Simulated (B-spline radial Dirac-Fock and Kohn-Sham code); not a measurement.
Level of theory: ΔSCF Dirac-Fock with Breit, self-energy and vacuum polarisation, finite nucleus, configuration average; a radial finite-basis atomic code. Free atoms and ions in their tabulated ground configurations, energies from the vacuum level.

Q: Order these levels by binding energy, lowest first.
A. Cm²⁺ 2p1/2
B. Rg 2s
C. Hs³⁺ 2p1/2
D. Cf³⁺ 2p1/2
E. Sg⁵⁺ 2p1/2
F. Md³⁺ 2p1/2

A: A (23670.0 eV), D (25144.5 eV), F (27475.8 eV), E (31850.8 eV), C (33747.3 eV), B (37893.3 eV).

Q: Order these levels by binding energy, lowest first.
A. Fm⁺ 6p3/2
B. Rn⁵⁺ 6p
C. Ne⁺ 2s
D. Zr⁺ 4p1/2
E. No 6p1/2
F. Cd²⁺ 4d3/2

A: A (33.00 eV), F (36.52 eV), E (43.76 eV), D (46.38 eV), B (60.41 eV), C (68.97 eV).

Q: Order these levels by binding energy, lowest first.
A. Tm⁺ 4p1/2
B. Bh⁵⁺ 5p3/2
C. Th³⁺ 5s
D. Rb³⁺ 3p1/2
E. Te²⁺ 3d5/2
F. Rh²⁺ 3d5/2

A: D (295.1 eV), C (325.4 eV), F (339.4 eV), A (392.6 eV), B (444.7 eV), E (602.7 eV).

Q: Order these levels by binding energy, lowest first.
A. Cr²⁺ 3s
B. Pd³⁺ 4p1/2
C. Sn²⁺ 4s
D. Sb⁵⁺ 4s
E. Kr 3p1/2
F. Br⁶⁺ 3d5/2

A: B (106.7 eV), A (110.6 eV), F (170.4 eV), C (173.3 eV), E (225.0 eV), D (229.5 eV).

Q: Order these levels by binding energy, lowest first.
A. Bi⁷⁺ 5d
B. No⁴⁺ 6s
C. Sr⁶⁺ 4p
D. Pm⁵⁺ 4d3/2
E. Cd⁷⁺ 4p3/2
F. Nd⁶⁺ 4d3/2

A: C (102.7 eV), B (121.1 eV), A (124.7 eV), E (191.6 eV), D (206.9 eV), F (216.3 eV).

Values without a named source are computed, but for edge energies of neutral atoms, which are taken from tables.
